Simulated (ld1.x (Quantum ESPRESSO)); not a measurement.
# Cutoff test, tantalum (Ta), RRKJ

* Element: Ta
* Generator: ld1.x (Quantum ESPRESSO) 7.5
* Type: norm-conserving RRKJ (Kleinman–Bylander form)
* Functional: LDA (PZ)
* Relativity: scalar-relativistic
* Frozen core: [Kr] 4d10 4f14 5s2
* Valence charge: 11
* Reference configuration: 5p6 5d3.5 6s1.5 6p0
* Partial waves: 5p (bound): rc 2.10 bohr; 5d (bound): rc 1.80 bohr; 6s (bound): rc 2.65 bohr
* Local potential: the s channel
* Core correction: none

The pseudo-atom Hamiltonian at the reference potential is diagonalised in spherical Bessel functions j_l(qr) that vanish at 20 bohr, with q² up to the cutoff. All-electron valence levels (Ry): 5p -2.8463, 6p -0.1020, 5d -0.2405, 6s -0.3950.

Problem. How do the lowest levels (Ry) of each channel move with the cutoff, and are there ghosts?

Solution.

```json
{"cutoff (Ry)": "8", "p #1": "-2.1510", "p #2": "-0.0653", "p #3": "0.0579", "d #1": "-0.0173", "s #1": "-0.3915", "f #1": "0.1071", "Σ f·Δε (mRy)": "4958.4"}
{"cutoff (Ry)": "10", "p #1": "-2.4751", "p #2": "-0.0717", "p #3": "0.0561", "d #1": "-0.0664", "s #1": "-0.3926", "f #1": "0.1071", "Σ f·Δε (mRy)": "2840.0"}
{"cutoff (Ry)": "15", "p #1": "-2.8081", "p #2": "-0.0752", "p #3": "0.0552", "d #1": "-0.1785", "s #1": "-0.3947", "f #1": "0.1071", "Σ f·Δε (mRy)": "446.8"}
{"cutoff (Ry)": "18", "p #1": "-2.8354", "p #2": "-0.0754", "p #3": "0.0552", "d #1": "-0.2225", "s #1": "-0.3949", "f #1": "0.1071", "Σ f·Δε (mRy)": "128.8"}
{"cutoff (Ry)": "21", "p #1": "-2.8439", "p #2": "-0.0754", "p #3": "0.0552", "d #1": "-0.2340", "s #1": "-0.3949", "f #1": "0.1071", "Σ f·Δε (mRy)": "37.0"}
{"cutoff (Ry)": "30", "p #1": "-2.8463", "p #2": "-0.0754", "p #3": "0.0551", "d #1": "-0.2392", "s #1": "-0.3950", "f #1": "0.1071", "Σ f·Δε (mRy)": "4.8"}
{"cutoff (Ry)": "35", "p #1": "-2.8463", "p #2": "-0.0754", "p #3": "0.0551", "d #1": "-0.2392", "s #1": "-0.3950", "f #1": "0.1071", "Σ f·Δε (mRy)": "4.5"}
{"cutoff (Ry)": "40", "p #1": "-2.8463", "p #2": "-0.0754", "p #3": "0.0551", "d #1": "-0.2397", "s #1": "-0.3950", "f #1": "0.1071", "Σ f·Δε (mRy)": "3.0"}
{"cutoff (Ry)": "45", "p #1": "-2.8463", "p #2": "-0.0754", "p #3": "0.0551", "d #1": "-0.2400", "s #1": "-0.3950", "f #1": "0.1071", "Σ f·Δε (mRy)": "1.7"}
{"cutoff (Ry)": "55", "p #1": "-2.8463", "p #2": "-0.0754", "p #3": "0.0551", "d #1": "-0.2404", "s #1": "-0.3950", "f #1": "0.1071", "Σ f·Δε (mRy)": "0.3"}
{"cutoff (Ry)": "60", "p #1": "-2.8463", "p #2": "-0.0754", "p #3": "0.0551", "d #1": "-0.2404", "s #1": "-0.3950", "f #1": "0.1071", "Σ f·Δε (mRy)": "0.2"}
{"cutoff (Ry)": "400", "p #1": "-2.8463", "p #2": "-0.0754", "p #3": "0.0551", "d #1": "-0.2405", "s #1": "-0.3950", "f #1": "0.1071", "Σ f·Δε (mRy)": "0.0"}
```

Result: no extra level below or beside the all-electron valence levels (p, d, s, f tested); 10 mRy is reached at 25 Ry and 1 mRy at 50 Ry.

Its largest configuration-test error is -623 meV.

Run time: the calculation behind this needed 1.9 s on one thread (processor not recorded).
